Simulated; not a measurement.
All-electron atom: the fermium ion Fm51+ in [Kr] 4d10 4f3.

Method: Dirac Kohn-Sham, PBE, spin-unpolarised, spherical densities, point nucleus; open shells are shared between the two j in proportion to 2j + 1; computed with a radial shooting solver on a logarithmic mesh with Libxc functionals.

Energy parts (eV):
| part | energy |
|---|---|
| total | -902077.64 |
| kinetic | 1183143.83 |
| electron-nucleus | -2270432.08 |
| Hartree | 197683.22 |
| exchange-correlation | -12472.61 |

Orbitals (lengths in bohr, moments of r in powers of bohr):
[
 {"orbital": "1s1/2", "occ.": "2", "eigenvalue (eV)": "-145031.4", "<r^2>": "0.0002039"},
 {"orbital": "2s1/2", "occ.": "2", "eigenvalue (eV)": "-29961.27", "<r^2>": "0.002963"},
 {"orbital": "2p1/2", "occ.": "2", "eigenvalue (eV)": "-29030.61", "<r^2>": "0.002002"},
 {"orbital": "2p3/2", "occ.": "4", "eigenvalue (eV)": "-23172.35", "<r^2>": "0.003158"},
 {"orbital": "3s1/2", "occ.": "2", "eigenvalue (eV)": "-9538.230", "<r^2>": "0.01906"},
 {"orbital": "3p1/2", "occ.": "2", "eigenvalue (eV)": "-9124.351", "<r^2>": "0.01697"},
 {"orbital": "3p3/2", "occ.": "4", "eigenvalue (eV)": "-7725.845", "<r^2>": "0.02277"},
 {"orbital": "3d3/2", "occ.": "4", "eigenvalue (eV)": "-7108.965", "<r^2>": "0.01688"},
 {"orbital": "3d5/2", "occ.": "6", "eigenvalue (eV)": "-6840.037", "<r^2>": "0.01837"},
 {"orbital": "4s1/2", "occ.": "2", "eigenvalue (eV)": "-4104.642", "<r^2>": "0.07989"},
 {"orbital": "4p1/2", "occ.": "2", "eigenvalue (eV)": "-3916.706", "<r^2>": "0.07794"},
 {"orbital": "4p3/2", "occ.": "4", "eigenvalue (eV)": "-3482.616", "<r^2>": "0.09754"},
 {"orbital": "4d3/2", "occ.": "4", "eigenvalue (eV)": "-3200.560", "<r^2>": "0.09107"},
 {"orbital": "4d5/2", "occ.": "6", "eigenvalue (eV)": "-3118.166", "<r^2>": "0.09638"},
 {"orbital": "4f5/2", "occ.": "1.28571", "eigenvalue (eV)": "-2774.528", "<r^2>": "0.07849"},
 {"orbital": "4f7/2", "occ.": "1.71429", "eigenvalue (eV)": "-2748.966", "<r^2>": "0.08059"}
]

The highest occupied level is 4f7/2 at -2749.0 eV. For comparison, the ionisation energy in NIST's Atomic Spectra Database is 2760 eV (theoretical). In exact Kohn-Sham theory the highest level is minus the ionisation energy, but local and semilocal functionals leave it too shallow, through self-interaction and a potential that decays too fast; potentials with the right tail come closer.

Beside tabulated values, note that spin-unpolarised runs miss the spin-polarisation part of the exchange energy of open shells.

Cost: the calculation behind this took 0.13 s on one thread (processor not recorded).
